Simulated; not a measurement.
The curium ion Cm2+, 94 electrons, occupied as [Rn] 5f8 (the NIST ground configuration).

All-electron calculation, scalar-relativistic Kohn-Sham, SCAN, spin-polarised, spherical densities, finite nucleus; open shells are filled with parallel spins first (spin-orbit coupling, left out, can overturn this in heavy ions); meta-GGA in the generalised Kohn-Sham scheme; Fermi nuclear charge, rms radius 5.8153 fm. Program: a radial shooting solver on a logarithmic mesh with Libxc functionals.

Energy parts (eV):
part                       energy
total                  -849091.04
kinetic                1016106.99
electron-nucleus      -2164239.75
Hartree                 312957.66
exchange-correlation    -13915.93

Orbitals (lengths in bohr, moments of r in powers of bohr; r(max) is where P^2 peaks):
orbital  occ.  eigenvalue (eV)   <1/r>      <r>    r(max)      <r^2>
1s up       1        -128846.6   132.6  0.01280  0.007508  0.0002317
1s down     1        -128846.7   132.6  0.01280  0.007508  0.0002317
2s up       1        -24540.93   31.32  0.05369   0.04516   0.003438
2s down     1        -24540.88   31.32  0.05369   0.04516   0.003438
2p up       3        -20078.91   25.52  0.05064   0.03908   0.003148
2p down     3        -20078.87   25.52  0.05064   0.03908   0.003148
3s up       1        -6307.224   11.50   0.1386    0.1281    0.02202
3s down     1        -6306.623   11.50   0.1386    0.1281    0.02201
3p up       3        -5076.556   9.885   0.1438    0.1319    0.02403
3p down     3        -5075.865   9.886   0.1438    0.1319    0.02403
3d up       5        -4072.871   9.114   0.1312    0.1083    0.02012
3d down     5        -4072.251   9.114   0.1312    0.1083    0.02012
4s up       1        -1664.808   5.028   0.2987    0.2849     0.1006
4s down     1        -1664.307   5.027   0.2988    0.2849     0.1007
4p up       3        -1262.125   4.381   0.3234    0.3062     0.1187
4p down     3        -1261.676   4.381   0.3234    0.3062     0.1187
4d up       5        -878.5519   3.954   0.3350    0.3090     0.1290
4d down     5        -878.0025   3.954   0.3349    0.3090     0.1290
4f up       7        -482.3872   3.611   0.3277    0.2666     0.1251
4f down     7        -481.5124   3.612   0.3275    0.2667     0.1250
5s up       1        -387.3513   2.289   0.6150    0.5859     0.4223
5s down     1        -385.1215   2.295   0.6140    0.5854     0.4211
5p up       3        -260.9867   1.968   0.6929    0.6538     0.5382
5p down     3        -258.1241   1.973   0.6921    0.6519     0.5375
5d up       5        -132.8899   1.648   0.8053    0.7318     0.7360
5d down     5        -129.4303   1.650   0.8059    0.7290     0.7385
5f up       7         -18.0359   1.071    1.252    0.9287      1.933
5f down     1         -14.2470   1.049    1.299    0.9325      2.128
6s up       1         -67.1255  0.9676    1.363     1.242      2.077
6s down     1         -65.6430  0.9586    1.375     1.242      2.117
6p up       3         -38.1759  0.7539    1.701     1.497      3.250
6p down     3         -36.6082  0.7502    1.713     1.511      3.300

The highest occupied level is 5f down at -14.247 eV. The electron density at the nucleus is 9.646e+06 e/bohr^3 (large components only). The spin density at the nucleus is -24.95 e/bohr^3 (1s 0.14, 2s -4.39, 3s -21.87, 4s 20.37, 5s -62.25, 6s 43.05).

Empty levels of this run are not shown, since the potential may be unsettled where no density lies.

The calculation behind this took 0.48 s (wall time) on one thread of Arm Neoverse N1. The host was shared, so the time is rough.
